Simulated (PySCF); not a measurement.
# Unknown: peak-picked proton spectrum

Formula C$_{9}$H$_{9}$FO$_{2}$. The spectrum was simulated from the full spin Hamiltonian at 300 MHz with 1.0 Hz Lorentzian lines, from shifts rounded to 0.01 ppm and J to 0.1 Hz, couplings under 1 Hz left out.

Maxima in ppm (height), grouped by integral:
1H: 8.057 (18), 8.053 (19), 8.028 (20), 8.024 (20)
1H: 7.742 (10), 7.738 (11), 7.734 (11), 7.730 (10), 7.710 (10), 7.706 (11), 7.702 (11), 7.698 (10)
1H: 7.379 (8), 7.362 (8), 7.349 (14), 7.332 (14), 7.319 (10), 7.303 (9)
1H: 7.133 (10), 7.124 (10), 7.105 (12), 7.102 (11), 7.096 (12), 7.094 (10), 7.074 (8), 7.066 (8)
2H: 4.281 (16), 4.254 (49), 4.227 (50), 4.199 (17)
3H: 1.417 (51), 1.390 (100), 1.363 (49)

¹³C{¹H} NMR (computed): δ 166.2 (C, d, J = 315.3 Hz), 162.4 (C), 131.6 (C, d, J = 4.4 Hz), 128.1 (CH, d, J = 4.8 Hz), 124.2 (CH), 118.1 (CH, d, J = 18.9 Hz), 114.5 (CH, d, J = 20.2 Hz), 64.1 (CH2), 15.2 (CH3).

Isolated molecule, single conformer, rapidly exchanging positions averaged, non-relativistic Hamiltonian. Shieldings: GIAO KT2/pcSseg-2; geometry: PBE0-D3(BJ)/def2-SVP; B3LYP/pcJ-1 coupling constants (spin–dipole term only in couplings to heteroatoms); PySCF.

Referencing at the same level of theory: ¹H and ¹³C against TMS.

Q: Analyse the multiplets.

A: ¹H NMR (300 MHz, computed): δ 8.04 (dd, J = 8.7, 1.2 Hz, 1H), 7.72 (ddd, J = 9.6, 2.6, 1.2 Hz, 1H), 7.34 (td, J = 9.0, 5.0 Hz, 1H), 7.10 (ddd, J = 9.2, 8.3, 2.6 Hz, 1H), 4.24 (q, J = 8.2 Hz, 2H), 1.39 (t, J = 8.2 Hz, 3H). These are first-order names from the parameters used; overlap and second-order distortion can hide them in the list.

Q: What is the compound?

A: SMILES c1(F)cccc(C(OCC)=O)c1.

Atom-mapped SMILES (the numbers label the heavy atoms): `[CH3:1][CH2:2][O:3][C:4](=[O:5])[c:6]1[cH:7][cH:8][cH:9][c:10]([F:11])[cH:12]1`. Hydrogens are named by the atom that carries them.

δ 8.04: H(C7), hydrogen on an aromatic CH, coupled to H(C8) (8.7 Hz), H(C12) (1.2 Hz). δ 7.72: H(C12), hydrogen on an aromatic CH, coupled to F11 (9.6 Hz), H(C9) (2.6 Hz), H(C7) (1.2 Hz). δ 7.34: H(C8), hydrogen on an aromatic CH, coupled to H(C9) and H(C7) (9.0 Hz), F11 (5.0 Hz). δ 7.10: H(C9), hydrogen on an aromatic CH, coupled to H(C8) (9.2 Hz), F11 (8.3 Hz), H(C12) (2.6 Hz). δ 4.24: H(C2), hydrogen on an sp3 CH2 bonded to O, coupled to H(C1) (8.2 Hz). δ 1.39: H(C1), hydrogen on a methyl carbon, coupled to H(C2) (8.2 Hz).

The data come from this structure; uniqueness wasn't tested.

C–F couplings over four or more bonds (about 3 Hz to the para carbon of a fluoroarene) are left out. Common functionals overestimate the size of one-bond C–F couplings by tens of Hz; these are unscaled. Multiplet labels drop couplings under 1 Hz and merge nearly equal ones. Unscaled 3J(H,H) at this level run about 10 % above measured values. Shifts are as computed. Against solution values, carbons near 30 ppm lie about +3 ppm off and those near 130 ppm about -1 ppm. Of 1211 compounds with measured shifts, 218 miss one by over three times the rms of a fit or turn the order of signals round; such compounds aren't used in these exercises.

Wall time of the runs with 21 atoms in the input: B3LYP/pcJ-1 indirect spin-spin coupling, 3.4 min; KT2/pcSseg-2 NMR shielding, 6.2 min. They ran on 2 threads of AMD EPYC. This isn't a like-for-like benchmark. The hosts were shared, so the times are rough.
